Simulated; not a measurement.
Reactions of C2HF3Sn (`C#[C][Sn]([F])([F])[F]`).

Isolated molecules relaxed with PBE0-D4/def2-TZVP; ΔE leaves out vibrations. CCSD(T)/CBS is the MP2 limit (def2-TZVPP, def2-QZVPP) plus CCSD(T) − MP2 in def2-TZVPP, frozen cores. This one scheme is used for every species. DFT in def2-TZVPP. def2 core potentials past Kr. For Ge, In, Se, Sn outer-core shells are correlated without core-valence functions, which leaves a few kJ/mol of doubt a bond. Scalar relativity is left out up to krypton. Each species was taken in one conformer, which may not be the lowest.

| reaction | r2SCAN-D4 (kcal/mol) | CCSD(T)/CBS(def2) (kcal/mol) |
| --- | --- | --- |
| `C#[C][Sn]([F])([F])[F]` + `O=C(O)CS` → `[F][Sn]([F])([F])[SH]` + `C#CCC(=O)O` | -20.9 | -17.8 |
| `C#[C][Sn]([F])([F])[F]` + `[CH3][GeH2][SeH]` → `[F][Sn]([F])([F])[SeH]` + `C#[C][GeH2][CH3]` | -8.1 | -6.9 |
| `C#[C][Sn]([F])([F])[F]` + H₂ → `[F][SnH]([F])[F]` + acetylene | -3.8 | -2.4 |
| `C#[C][Sn]([F])([F])[F]` + `N=C([SiH3])S` → `[F][Sn]([F])([F])[SiH3]` + `C#CC(=N)S` | -11.7 | -7.1 |
| `C#[C][Sn]([F])([F])[F]` + NH₃ → `[NH2][Sn]([F])([F])[F]` + acetylene | 0.7 | 1.6 |
| `C#[C][Sn]([F])([F])[F]` + `C=[CH][InH2]` → `C=[CH][Sn]([F])([F])[F]` + `C#[C][InH2]` | -10.8 | -9.6 |
| `C#[C][Sn]([F])([F])[F]` + `C[O][InH][Cl]` → `C[O][Sn]([F])([F])[F]` + `C#[C][InH][Cl]` | 0.8 | 1.2 |
| `C#[C][Sn]([F])([F])[F]` + `[NH2][SnH2][OH]` → `C#C[O][SnH2][NH2]` + `[F][SnH]([F])[F]` | 9.5 | 16.5 |
| `C#[C][Sn]([F])([F])[F]` + `OCS` → `C#CSCO` + `[F][SnH]([F])[F]` | 1.7 | 7.3 |

Largest T1 diagnostic: 0.016, for `C[O][InH][Cl]`.

Wall-clock times of runs on species here (2 to 10 atoms): PBE0-D4/def2-TZVPP single point (25 runs), 0.05 to 4 s each on 2 to 4 threads; CCSD(T)/def2-TZVPP single point (25 runs), 0.1 s to 6.7 min each on 2 to 4 threads, plus one NVIDIA H100 GPU for one of the runs. They ran on various AMD EPYC, Arm Neoverse and Intel Xeon processors (where recorded). Some hosts and some GPUs were shared, so the times are rough. The program was a development build.
